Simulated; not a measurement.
Input (SVWN5/def2-TZVP):

Input:
```yaml
crystal:
  periodic: [false, false, false]
  atoms:
    - {symbol: Ce, position_ang: [0.03012061, 0.11674394, 0.06311821]}
    - {symbol: O, position_ang: [1.18509916, -0.17020471, -1.31438552]}
    - {symbol: O, position_ang: [-1.40347359, -0.67618887, 0.85677852]}
basis:
  gaussian:
    orbitals: def2-TZVP
hamiltonian:
  xc: {name: SVWN5}
total_charge: 1
magnetization: {spin_polarized: true, initial_magnetization: 1}
```

Output:

```
WARN dft: RAYON_NUM_THREADS=1 ignored (pool sized by the plan → 1); use --threads N
Functional definition: SVWN5
integrals: 0.09 GiB planned
1064 factors; their error is unknown
mean field: 0.69 GiB planned
mean field evaluation 1: about -16922.4626 eV, gradient 1.2e2 eV
mean field evaluation 2: about -14873.3261 eV, gradient 9.5e2 eV
mean field evaluation 4: about -15751.5447 eV, gradient 7.2e2 eV
mean field evaluation 8: about -16972.9181 eV, gradient 3.1e0 eV
mean field evaluation 16: about -16971.4507 eV, gradient 1.3e1 eV
mean field evaluation 32: about -16972.0384 eV, gradient 1.3e0 eV
mean field -16973.03130654 eV, -623.7473957815 hartree, gradient 1.3e-5 eV, S^2 0.751584; 6 other end points of the search recorded, 0 dependent functions left out
reference -16973.03134874 eV, -623.7473973325 hartree; 23, 22 occupied and 132, 133 virtual orbitals, 1064 factors
Total energy: -16973.03134874 eV, -623.7473973325 hartree
```
